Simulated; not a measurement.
CH₇ClOSi₃, SMILES [Si@@H]1([SiH2][SiH2]CO1)Cl.

Geometry optimised at PBE0-D3(BJ)/def2-SVP. The structure was generated by enumeration; whether it is a known compound was not checked. The values are those of a single conformer.

Two levels are set side by side: PBE/def2-SVPD and CAM-B3LYP/def2-SVPD. Energy differences of separate SCF runs at the same geometry; the states with an electron removed or added have multiplicity 2 and 2. Differences are taken from unrounded values.

```json
[
 {"quantity": "vertical ionisation energy (eV)", "PBE": "8.91"},
 {"quantity": "vertical singlet–triplet gap (eV)", "PBE": "4.60"}
]
```

**Question.** These are the PBE values. What does CAM-B3LYP give? (An estimate is asked for; the answer gives what the named calculation found.)

**Answer.** 
```
quantity                           CAM-B3LYP  PBE minus CAM-B3LYP
---------------------------------  ---------  -------------------
vertical ionisation energy (eV)         9.40                -0.49
vertical singlet–triplet gap (eV)       5.30                -0.70
```
